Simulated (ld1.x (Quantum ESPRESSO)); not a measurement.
Pseudopotential generation for iron (Fe): RRKJ, revPBE, scalar-relativistic.

* Element: iron
* Generator: ld1.x (Quantum ESPRESSO) 7.5
* Type: norm-conserving RRKJ (Kleinman–Bylander form)
* Functional: revPBE
* Relativity: scalar-relativistic
* Frozen core: [Ne]
* Valence charge: 16
* Reference configuration: 3s2 3p6 3d6 4s2 4p0
* Partial waves: 3s (bound): rc 1.35 bohr; 3d (bound): rc 0.95 bohr; 3p (bound): rc 0.70 bohr
* Local potential: the p channel
* Core correction: a·sin(br)/r model core, default radius (core density twice the valence density)

Occupied shells without a wave of their own: 4s. They enter only through the test configuration that unscreens the potential, and ld1.x also counts them in the model core charge.

All-electron outer shells of the reference configuration (revPBE, scalar-relativistic, ld1.x):

```csv
shell,level (eV),outermost node (bohr),outermost maximum (bohr)
2s,-819.84,0.08,0.22
2p,-698.38,–,0.18
3s,-94.07,0.33,0.70
3p,-60.04,0.30,0.72
3d,-7.45,–,0.72
4s,-5.23,1.00,2.41
4p,-1.30,1.10,3.33
```

**Question.** Does the generator finish with these settings?

**Answer.** Yes, a potential is produced.

**Question.** Estimate the cutoffs (Ry, on a coarse ladder) from which the occupation-weighted sum of valence levels, in a spherical-Bessel basis at the reference potential, stays within 10 and 1 mRy of its value at 400 Ry.

**Answer.** 200 Ry and 300 Ry.

**Question.** Does the potential have ghost states?

**Answer.** No extra level below or beside the all-electron valence levels (s, d, p, f tested).

**Question.** Tests: 3s2 3p6 3d6 4s1 4p0; 3s2 3p6 3d6 4s0 4p0; 3s2 3p6 3d5 4s0 4p0; 3s2 3p6 3d7 4s0 4p0; 3s2 3p6 3d6 4s0 4p2; 3s2 3p6 3d6 4s1.5 4p0; 3s2 3p6 3d5 4s2 4p0. Which has the largest error in its energy relative to the reference configuration, and how large is it?

**Answer.** 3s2 3p6 3d5 4s0 4p0, with -2942 meV (all-electron minus pseudo) on +58.79 eV.

ld1.x takes every shell without a wave as core, so the model core holds the 4s electrons as well and exchange and correlation see them twice. This cancels in the reference configuration, but the file is broken for other ones, and its errors say nothing about a proper core correction.

The calculation behind this needed 1.5 s on one thread (processor not recorded).
